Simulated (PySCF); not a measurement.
Si(F)2(H)(NCO) (CHF₂NOSi), SMILES O=C=N[SiH](F)F. Atoms are numbered in the order given.

```xyz
7

Si    -0.9251    -0.3635     0.0000
F     -1.5312     0.3737     1.2947
F     -1.5312     0.3737    -1.2947
N      0.7593    -0.1735     0.0000
C      1.9484     0.0041     0.0000
O      3.1035     0.1660     0.0000
H     -1.3206    -1.7755     0.0000
```
Charge 0, spin multiplicity 1.

Coordinates come from a B3LYP-D3(BJ)/def2-SVP optimisation. The structure was generated by enumeration, and PubChem lists no compound with its InChIKey, so it may never have been made. The values are those of a single conformer.

Two levels are set side by side: PBE/pcSseg-1 (PySCF) and PBE0/pcSseg-1 (PySCF). GIAO shifts against CFCl3 (¹⁹F), H2O (¹⁷O), NH3 (¹⁵N), TMS (²⁹Si), TMS (¹H), TMS (¹³C) at the same level; non-relativistic, no solvent, atoms listed together averaged. Differences are taken from unrounded values.

```
quantity                  PBE0     PBE  PBE minus PBE0
----------------------  ------  ------  --------------
δ(²⁹Si) of Si1 (ppm)     -71.8   -73.3            -1.5
δ(¹⁹F) of F2, F3 (ppm)  -144.9  -159.1           -14.2
δ(¹⁵N) of N4 (ppm)        52.5    58.1             5.6
δ(¹³C) of C5 (ppm)       126.0   120.3            -5.7
δ(¹⁷O) of O6 (ppm)       148.1   152.2             4.1
δ(¹H) of H7 (ppm)         4.79    4.98            0.20
```

Rough cost on one machine, each run with all the roots and properties that it gave: PBE0 against PBE within a factor of 2.
